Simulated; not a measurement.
Computed with an electronic-structure code.

Basis-set series for C2H9AlOSi. Charge 0, multiplicity 1. The bonds changed during the relaxation, so this is another structure than the one it started from. The structure was optimised at the PBE0-D4/def2-TZVP level. It is one conformer, not always the lowest.

```xyz
14

C     1.5183   -0.9478    0.5495
C     0.0748   -0.5672    0.6648
Al   -1.4223   -1.3348   -0.3268
O    -0.3463    0.2554   -0.5682
Si   -0.3427    1.9207   -0.5337
H     1.7773   -1.5696    1.4114
H     2.1953   -0.0859    0.5489
H     1.7083   -1.5374   -0.3498
H    -0.1320    0.0524    1.5413
H    -1.1083   -2.4078   -1.4519
H    -2.8987   -0.9341    0.0985
H    -1.2104    2.3947    0.5730
H    -0.8600    2.3724   -1.8452
H     1.0468    2.3888   -0.3117
```

```json
{"functional": "PBE0-D4", "basis": "def2-SVP", "functions": "123", "energy (Eh)": "-688.07717", "HOMO (eV)": "-7.16", "LUMO (eV)": "-0.18"}
{"functional": "PBE0-D4", "basis": "def2-QZVPP", "functions": "581", "energy (Eh)": "-688.47210", "HOMO (eV)": "-7.18", "LUMO (eV)": "-0.59"}
{"functional": "ωB97M-V", "basis": "def2-SVP", "functions": "123", "energy (Eh)": "-688.36686", "HOMO (eV)": "-9.39", "LUMO (eV)": "1.60"}
{"functional": "ωB97M-V", "basis": "def2-QZVPP", "functions": "581", "energy (Eh)": "-688.76892", "HOMO (eV)": "-9.44", "LUMO (eV)": "0.80"}
```

Q: Give the rows for def2-TZVPP. (Best estimate.)

A: The calculation gave: 
```json
{"functional": "PBE0-D4", "basis": "def2-TZVPP", "functions": "303", "energy (Eh)": "-688.44509", "HOMO (eV)": "-7.18", "LUMO (eV)": "-0.48"}
{"functional": "ωB97M-V", "basis": "def2-TZVPP", "functions": "303", "energy (Eh)": "-688.74335", "HOMO (eV)": "-9.44", "LUMO (eV)": "1.17"}
```

Positive LUMOs are unbound and depend on the basis.

Wall times of runs on this molecule (14 atoms): PBE0-D4/def2-SVP single point, 1.6 s; wB97M-V/def2-SVP single point, 7 s; B97M-V/def2-TZVPP single point, 13 s; wB97M-V/def2-TZVPP single point, 17 s; wB97M-V/def2-QZVPP single point, 31 s; PBE0-D4/def2-TZVP vibrational analysis, 4.4 min. They ran on 4 threads of Arm Neoverse V1. The hosts were shared, and the program was a development build.
